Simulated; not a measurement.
Kinetic energies: the exact non-interacting value of the Kohn-Sham orbitals and orbital-free approximations, in hartree. Species: K [Ar] 4s1; Ba [Xe] 6s2; Cm+ [Rn] 5f7 7s2; B4+ 1s1; Ne7+ [He] 2s1. Method: non-relativistic Kohn-Sham, PBE, spin-polarised, spherical densities, point nucleus; computed with a radial shooting solver on a logarithmic mesh with Libxc functionals. Every spin shell is full or empty, so the densities are truly spherical. Functionals are evaluated on that one density, not self-consistently.

| functional | K | Ba | Cm+ | B4+ | Ne7+ |
|---|---|---|---|---|---|
| exact | 599.071 | 7883.04 | 28391.5 | 12.4679 | 102.539 |
| Thomas-Fermi | 557.22 | 7476.8 | 27160 | 11.424 | 92.359 |
| von Weizsacker | 344.55 | 3157.3 | 9452.5 | 12.468 | 95.864 |
| TF + vW/9 | 595.50 | 7827.6 | 28210 | 12.809 | 103.01 |
| TF + vW/5 | 626.13 | 8108.3 | 29050 | 13.918 | 111.53 |
| LC94 | 599.85 | 7885.8 | 28404 | 12.747 | 102.81 |
| APBEK | 600.57 | 7889.5 | 28409 | 12.728 | 102.77 |
| revAPBEK | 602.49 | 7902.7 | 28444 | 12.839 | 103.60 |
| Perdew 92 | 595.57 | 7828.3 | 28212 | 12.812 | 103.03 |
| Thakkar | 598.20 | 7832.4 | 28160 | 12.772 | 103.01 |
| Pearson | 590.66 | 7810.8 | 28172 | 12.176 | 98.437 |
| LKT | 769.84 | 9328.9 | 32614 | 20.269 | 159.10 |
| PG1 | 736.47 | 9016.1 | 31678 | 19.355 | 151.67 |
| DePristo-Kress | 599.41 | 7871.9 | 28338 | 12.827 | 102.41 |
| Ernzerhof | 598.75 | 7848.0 | 28264 | 13.296 | 105.88 |

Time and hardware: 5 timed runs behind this needed 0.05 to 0.31 s of wall time each (median 0.14 s), on one thread of Arm Neoverse V2. The hosts were shared with other jobs, which can slow a run.
